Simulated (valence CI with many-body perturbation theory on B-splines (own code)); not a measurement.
E1 transitions of Fm LXXXVII

Computed by configuration interaction combined with many-body perturbation theory (CI+MBPT): four valence electrons over a frozen Dirac-Fock core [Ne], a basis of 11 s, 11 p, 10 d, 8 f, 5 g, 2 h functions for each j, with the one-electron correlation potential Σ1, the two-electron term Σ2, the three-electron term Σ3, Breit, model QED; selected CI, second order for the rest, scaled by the run's own slope (own B-spline code, finite nucleus).

The last digits are not significant, and no measured levels were compared; by estimate large intervals hold to a few tenths of a per cent, small ones and those within an open d or f shell to about a per cent. Among the levels kept, up to 610 cm⁻¹ of a level comes from second order outside the variational space, and about a tenth of that is noise between levels of different J, which matters for small intervals.

Lines 51 to 100 of 524 in falling wavelength, among levels below 6009.3 eV, chosen from the strongest by gf and those to the six lowest levels. Wavelengths and rates use the calculated energies. Electric multipoles are in the length gauge with retardation, E1 and E2 with the static RPA response of the core. Weak lines are less certain than strong ones. Lines between different terms over intervals too small for the method are left out, as are lines whose strength nearly cancels. Where a level lies close to another of its J and parity, the split of strength between their lines is uncertain. The highest levels of a list are the least certain.

Levels are named by their leading jj configuration (3d3/2^4 stands for four electrons in 3d with j = 3/2), which in mixed levels can hold well under half, so a name can repeat and another be missing. Letters in brackets count levels of one name in rising energy.

| λ vac (nm) | Upper | Lower | A (s⁻¹) | S (a.u.) with core polarisation | S without |
| --- | --- | --- | --- | --- | --- |
| 3.852 | (3s 3p1/2 3d3/2^2) J=3 | (3s 3p1/2 3p3/2 3d3/2) J=4 | 1.05e+11 | 2.08e-02 | 2.10e-02 |
| 3.850 | (3p1/2^2 3p3/2 3d5/2) J=4 | (3s 3p1/2 3p3/2 3d5/2) J=5 | 7.10e+10 | 1.80e-02 | 1.82e-02 |
| 3.849 | (3p1/2^2 3p3/2^2) J=2 | (3s 3p1/2 3p3/2^2) J=3 | 1.44e+11 | 2.02e-02 | 2.04e-02 |
| 3.837 | (3p1/2^2 3d5/2^2) J=4 | (3s 3p1/2 3d5/2^2) J=5 | 1.47e+11 | 3.68e-02 | 3.72e-02 |
| 3.822 | (3p1/2^2 3d3/2 3d5/2) J=4 | (3s 3p1/2 3d3/2 3d5/2) J=5 | 1.48e+11 | 3.67e-02 | 3.72e-02 |
| 3.771 | (3p1/2^2 3d3/2 3d5/2) J=3 | (3s 3p1/2 3d3/2 3d5/2) J=4 [a] | 1.44e+11 | 2.67e-02 | 2.71e-02 |
| 3.766 | (3p1/2^2 3p3/2 3d3/2) J=1 | (3p1/2^2 3p3/2^2) J=2 | 1.52e+11 | 1.20e-02 | 1.21e-02 |
| 3.756 | (3s 3p1/2^2 3d3/2) J=1 | (3s 3p1/2^2 3p3/2) J=2 | 1.56e+10 | 1.23e-03 | 1.24e-03 |
| 3.713 | (3s 3p1/2 3d3/2 3d5/2) J=4 [b] | (3s 3p1/2 3p3/2 3d5/2) J=4 [b] | 4.51e+10 | 1.02e-02 | 1.04e-02 |
| 3.694 | (3s 3p1/2 3d3/2 3d5/2) J=4 [a] | (3s 3p1/2 3p3/2 3d5/2) J=5 | 7.13e+10 | 1.60e-02 | 1.61e-02 |
| 3.627 | (3s 3p1/2^2 3d3/2) J=2 | (3s 3p1/2^2 3p3/2) J=2 | 1.59e+10 | 1.87e-03 | 1.89e-03 |
| 3.571 | (3p1/2^2 3p3/2 3d3/2) J=3 | (3s 3p1/2 3p3/2 3d3/2) J=4 | 6.19e+10 | 9.74e-03 | 9.86e-03 |
| 3.490 | (3p1/2^2 3p3/2 3d5/2) J=4 | (3s 3p1/2 3p3/2 3d5/2) J=4 [a] | 6.27e+10 | 1.18e-02 | 1.20e-02 |
| 3.191 | (3s^2 3p1/2 3d3/2) J=1 | (3s^2 3p1/2 3p3/2) J=2 | 2.51e+10 | 1.21e-03 | 1.22e-03 |
| 3.094 | (3s^2 3p1/2 3d3/2) J=1 | (3s^2 3p1/2 3p3/2) J=1 | 2.06e+09 | 9.02e-05 | 9.06e-05 |
| 2.114 | (3s 3p1/2 3d5/2^2) J=3 [b] | (3s^2 3d3/2 3d5/2) J=2 | 1.73e+11 | 5.65e-03 | 5.70e-03 |
| 2.100 | (3p1/2^2 3d5/2^2) J=4 | (3s 3p1/2 3d3/2 3d5/2) J=3 [e] | 1.34e+11 | 5.53e-03 | 5.57e-03 |
| 2.079 | (3s 3p1/2 3d5/2^2) J=4 [b] | (3s^2 3d3/2 3d5/2) J=3 | 3.34e+11 | 1.33e-02 | 1.34e-02 |
| 2.039 | (3s 3p1/2 3d3/2 3d5/2) J=3 [e] | (3s^2 3d3/2^2) J=2 | 4.00e+11 | 1.17e-02 | 1.18e-02 |
| 2.009 | (3p1/2^2 3d5/2^2) J=4 | (3s 3p1/2 3d3/2 3d5/2) J=3 [d] | 2.24e+11 | 8.08e-03 | 8.15e-03 |
| 1.957 | (3s 3p1/2 3d5/2^2) J=3 [b] | (3s 3p1/2 3p3/2 3d5/2) J=2 [d] | 9.31e+11 | 2.41e-02 | 2.43e-02 |
| 1.939 | (3s 3p1/2^2 3d5/2) J=3 | (3s^2 3p1/2 3d3/2) J=2 | 2.40e+10 | 6.05e-04 | 6.10e-04 |
| 1.934 | (3s 3p1/2 3d5/2^2) J=2 [b] | (3s 3p1/2 3p3/2 3d5/2) J=2 [d] | 2.84e+11 | 5.07e-03 | 5.12e-03 |
| 1.928 | (3s 3p1/2 3d3/2 3d5/2) J=4 [b] | (3s 3p1/2 3p3/2 3d3/2) J=3 [c] | 6.06e+11 | 1.93e-02 | 1.95e-02 |
| 1.923 | (3s 3p1/2 3d5/2^2) J=4 [a] | (3s 3p1/2 3p3/2 3d5/2) J=3 [b] | 2.20e+11 | 6.95e-03 | 7.01e-03 |
| 1.921 | (3s 3p1/2 3d5/2^2) J=3 [a] | (3s 3p1/2 3p3/2 3d5/2) J=2 [c] | 3.18e+11 | 7.79e-03 | 7.86e-03 |
| 1.919 | (3s 3p1/2 3d5/2^2) J=5 | (3s 3p1/2 3p3/2 3d5/2) J=4 [c] | 7.44e+11 | 2.86e-02 | 2.88e-02 |
| 1.916 | (3s 3p1/2 3d5/2^2) J=4 [b] | (3s 3p1/2 3p3/2 3d5/2) J=3 [d] | 1.08e+12 | 3.38e-02 | 3.41e-02 |
| 1.907 | (3s 3p1/2 3d5/2^2) J=3 [b] | (3s 3p1/2 3p3/2 3d5/2) J=3 [d] | 4.91e+11 | 1.18e-02 | 1.19e-02 |
| 1.906 | (3s^2 3d5/2^2) J=2 | (3s^2 3p3/2 3d5/2) J=1 | 8.19e+11 | 1.40e-02 | 1.41e-02 |
| 1.903 | (3s 3p3/2^2 3d5/2) J=1 [a] | (3s 3p3/2^3) J=2 | 8.82e+11 | 9.01e-03 | 9.09e-03 |
| 1.903 | (3s 3p1/2 3p3/2 3d5/2) J=2 [b] | (3s 3p1/2 3p3/2^2) J=2 [b] | 4.14e+11 | 7.03e-03 | 7.09e-03 |
| 1.902 | (3s 3p1/2 3d5/2^2) J=3 [b] | (3s 3p1/2 3p3/2 3d5/2) J=2 [c] | 7.28e+11 | 1.73e-02 | 1.74e-02 |
| 1.901 | (3s^2 3d5/2^2) J=4 | (3s^2 3p3/2 3d5/2) J=3 | 2.18e+12 | 6.65e-02 | 6.71e-02 |
| 1.899 | (3s 3p3/2^2 3d5/2) J=3 [a] | (3s 3p3/2^3) J=2 | 4.82e+11 | 1.14e-02 | 1.15e-02 |
| 1.895 | (3s 3p1/2 3d3/2 3d5/2) J=4 [b] | (3s 3p1/2 3p3/2 3d3/2) J=3 [b] | 4.18e+11 | 1.26e-02 | 1.28e-02 |
| 1.894 | (3p1/2^2 3d5/2^2) J=2 | (3p1/2^2 3p3/2 3d5/2) J=1 | 4.28e+11 | 7.18e-03 | 7.24e-03 |
| 1.893 | (3s 3p1/2 3d3/2 3d5/2) J=1 [b] | (3s 3p1/2 3p3/2 3d3/2) J=1 [c] | 5.49e+11 | 5.51e-03 | 5.56e-03 |
| 1.886 | (3s 3p1/2 3d5/2^2) J=2 [b] | (3s 3p1/2 3p3/2 3d5/2) J=1 [c] | 4.15e+11 | 6.86e-03 | 6.92e-03 |
| 1.886 | (3p1/2^2 3d5/2^2) J=4 | (3s 3p1/2 3d3/2 3d5/2) J=3 [c] | 9.37e+11 | 2.79e-02 | 2.81e-02 |
| 1.883 | (3p1/2^2 3d5/2^2) J=4 | (3s 3p1/2 3d3/2 3d5/2) J=3 [b] | 2.28e+11 | 6.76e-03 | 6.82e-03 |
| 1.883 | (3s 3p1/2 3d3/2 3d5/2) J=2 [d] | (3s 3p1/2 3p3/2 3d3/2) J=1 [d] | 6.90e+11 | 1.14e-02 | 1.15e-02 |
| 1.882 | (3p1/2^2 3d3/2 3d5/2) J=4 | (3p1/2^2 3p3/2 3d3/2) J=3 | 7.50e+11 | 2.22e-02 | 2.24e-02 |
| 1.882 | (3s 3p1/2 3d5/2^2) J=1 [a] | (3s 3p1/2 3p3/2 3d5/2) J=1 [c] | 6.18e+11 | 6.10e-03 | 6.16e-03 |
| 1.880 | (3s 3p1/2 3p3/2 3d5/2) J=3 [c] | (3s 3p1/2 3p3/2^2) J=2 [b] | 2.66e+11 | 6.10e-03 | 6.16e-03 |
| 1.878 | (3s 3p1/2 3d5/2^2) J=4 [a] | (3s 3p1/2 3p3/2 3d5/2) J=3 [a] | 1.65e+12 | 4.86e-02 | 4.91e-02 |
| 1.878 | (3s^2 3d3/2 3d5/2) J=3 | (3s^2 3p3/2 3d3/2) J=2 | 1.38e+12 | 3.15e-02 | 3.18e-02 |
| 1.877 | (3s^2 3p3/2 3d5/2) J=2 | (3s^2 3p3/2^2) J=2 | 9.96e+11 | 1.63e-02 | 1.64e-02 |
| 1.875 | (3s 3p1/2^2 3d5/2) J=2 | (3s^2 3p1/2 3d3/2) J=2 | 8.56e+08 | 1.39e-05 | 1.40e-05 |
| 1.875 | (3p1/2^2 3d3/2 3d5/2) J=3 | (3p1/2^2 3p3/2 3d3/2) J=2 | 5.08e+11 | 1.16e-02 | 1.17e-02 |

Cost: the run behind this took 1.8 min of wall time on one thread of Arm Neoverse V2. The host was shared with other jobs.
